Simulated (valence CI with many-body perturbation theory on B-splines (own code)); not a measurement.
Level structure of Th¹⁷⁺

Computed by relativistic CI+MBPT: five valence electrons over a frozen Dirac-Fock core [Xe] 4f14, a basis of 7 s, 7 p, 8 d, 6 f, 4 g, 1 h functions for each j, with the one-electron correlation potential Σ1, the two-electron term Σ2, the three-electron term Σ3, Breit, model QED; selected CI, second order for the rest, scaled by the run's own slope (own B-spline code, finite nucleus).

No measured levels were compared; by estimate terms of the open shell hold to 2 to 4 % of their energy, and close levels can change places. Among the levels kept, up to 780 cm⁻¹ of a level comes from second order outside the variational space, and about a tenth of that is noise between levels of different J, which matters for small intervals. Excitations out of the core, of the other parity, are not computed and may begin above about 70.2 eV (a cautious bound); beyond it only levels of the ground parity were kept, without lifetimes.

Levels 1 to 45 of 99, with energies above the lowest level, (5d3/2^4 5d5/2) J=5/2. "Leading %" is the weight of the configuration and term that name the level; weights of strongly mixed levels are sums over their largest components and can fall short. In the jj column 3d3/2^4 stands for four electrons in 3d with j = 3/2. Lifetimes count E1, E2, E3, M1 and M2 decay at the calculated energies, and are blank where another channel may lead or the interval is too uncertain; long ones can be off by a factor of two.

```tsv
No.	Configuration	Term	J	E (eV)	Leading %	Lifetime	g	Leading jj
1	5d⁵	⁴P	5/2	0.000	29		1.415	5d3/2^4 5d5/2 (88 %)
2	5d⁵	⁶S	5/2	5.697	39	268 μs	1.323	5d3/2^3 5d5/2^2 (81 %)
3	5d⁵	⁴G	7/2	8.163	37	458 μs	1.163	5d3/2^3 5d5/2^2 (98 %)
4	5d⁵	⁴D	3/2	8.412	42	176 μs	1.207	5d3/2^3 5d5/2^2 (97 %)
5	5d⁵	⁴G	11/2	8.726	39		1.126	5d3/2^3 5d5/2^2 (97 %)
6	5d⁵	⁴G	9/2	9.428	37	57.1 ms	1.149	5d3/2^3 5d5/2^2 (93 %)
7	5d⁵	⁴D	5/2	9.868	34	1.65 ms	1.140	5d3/2^3 5d5/2^2 (86 %)
8	5d⁵	⁴P	1/2	10.299	48	9.32 ms	1.800	5d3/2^3 5d5/2^2 (84 %)
9	5d⁵	²F	7/2	10.972	38	5.47 ms	1.090	5d3/2^3 5d5/2^2 (94 %)
10	5d⁵	²D	3/2	13.607	54	886 μs	0.784	5d3/2^3 5d5/2^2 (78 %)
11	5d⁵	²D	5/2	13.903	31	97.3 μs	1.263	5d3/2^2 5d5/2^3 (80 %)
12	5d⁵	⁴D	7/2	15.304	52	195 μs	1.220	5d3/2^2 5d5/2^3 (97 %)
13	5d⁵	²I	11/2	15.706	52	280 μs	1.084	5d3/2^2 5d5/2^3 (97 %)
14	5d⁵	⁴G	9/2	16.017	55	287 μs	1.149	5d3/2^2 5d5/2^3 (93 %)
15	5d⁵	⁴D	1/2	16.416	74	156 μs	0.568	5d3/2^2 5d5/2^3 (95 %)
16	5d⁵	²I	13/2	16.925	99	1.30 ms	1.076	5d3/2^2 5d5/2^3 (99 %)
17	5d⁵	⁴P	3/2	16.952	53	90.4 μs	1.193	5d3/2^2 5d5/2^3 (95 %)
18	5d⁵	²F	5/2	17.187	41	174 μs	1.016	5d3/2^2 5d5/2^3 (94 %)
19	5d⁵	²H	9/2	18.488	51	127 μs	1.111	5d3/2^2 5d5/2^3 (99 %)
20	5d⁵	²G	7/2	18.784	61	478 μs	0.992	5d3/2^2 5d5/2^3 (98 %)
21	5d⁵	⁴F	5/2	19.009	61	132 μs	1.047	5d3/2^2 5d5/2^3 (96 %)
22	5d⁵	²D	3/2	19.418	88	310 μs	0.845	5d3/2^2 5d5/2^3 (79 %)
23	5d⁵	⁴P	1/2	20.264	36	152 μs	1.812	5d3/2^2 5d5/2^3 (74 %)
24	5d⁵	²G	7/2	20.423	43	219 μs	1.049	5d3/2^2 5d5/2^3 (92 %)
25	5d⁵	²G	9/2	21.973	73	371 μs	1.106	5d3/2^2 5d5/2^3 (93 %)
26	5d⁵	⁴P	5/2	23.430	35	55.4 μs	1.266	5d3/2 5d5/2^4 (87 %)
27	5d⁵	²P	3/2	24.731	70	312 μs	1.181	5d3/2^2 5d5/2^3 (93 %)
28	5d⁵	²F	7/2	25.211	30	79.3 μs	1.194	5d3/2 5d5/2^4 (98 %)
29	5d⁵	²D	5/2	25.262	67	136 μs	1.135	5d3/2^2 5d5/2^3 (76 %)
30	5d⁵	²H	11/2	25.838	58	93.8 μs	1.073	5d3/2 5d5/2^4 (98 %)
31	5d⁵	²D	3/2	25.848	31	62.6 μs	0.971	5d3/2 5d5/2^4 (92 %)
32	5d⁵	²G	9/2	27.104	61	114 μs	1.115	5d3/2 5d5/2^4 (92 %)
33	5d⁵	²D	5/2	27.941	66	98.4 μs	1.115	5d3/2 5d5/2^4 (79 %)
34	5d⁵	²G	7/2	28.454	58	111 μs	0.998	5d3/2 5d5/2^4 (94 %)
35	5d⁵	²P	1/2	30.072	60	104 μs	1.151	5d3/2 5d5/2^4 (84 %)
36	5d⁵	²D	3/2	33.090	76	70.1 μs	0.875	5d3/2 5d5/2^4 (91 %)
37	5d⁵	²D	5/2	35.291	48	41.3 μs	1.155	5d5/2^5 (88 %)
38	5d⁴6s	⁴P	1/2	86.093	43		2.349	5d3/2^4 6s (94 %)
39	5d⁴6s	⁶D	3/2	92.098	59		1.758	5d3/2^3 5d5/2 6s (94 %)
40	5d⁴6s	⁴D	1/2	93.518	38		1.167	5d3/2^3 5d5/2 6s (93 %)
41	5d⁴6s	⁶D	5/2	94.542	53		1.464	5d3/2^3 5d5/2 6s (79 %)
42	5d⁴6s	⁴F	9/2	95.017	32		1.226	5d3/2^3 5d5/2 6s (93 %)
43	5d⁴6s	⁴F	7/2	95.136	23		1.173	5d3/2^3 5d5/2 6s (89 %)
44	5d⁴6s	⁴D	3/2	95.988	44		1.025	5d3/2^3 5d5/2 6s (89 %)
45	5d⁴6s	²G	7/2	96.099	24		1.104	5d3/2^3 5d5/2 6s (90 %)
```

The ionisation energy to 5d⁴ ³P0 of the next ion comes out as 389.55 eV (NIST: 389 ± 3 eV (theoretical)). All 99 levels together are meant to be complete up to 70.231 eV.

Timing: the run behind this took 24 min of wall time on one thread of Intel Xeon at 2.3 GHz. The host was shared with other jobs.
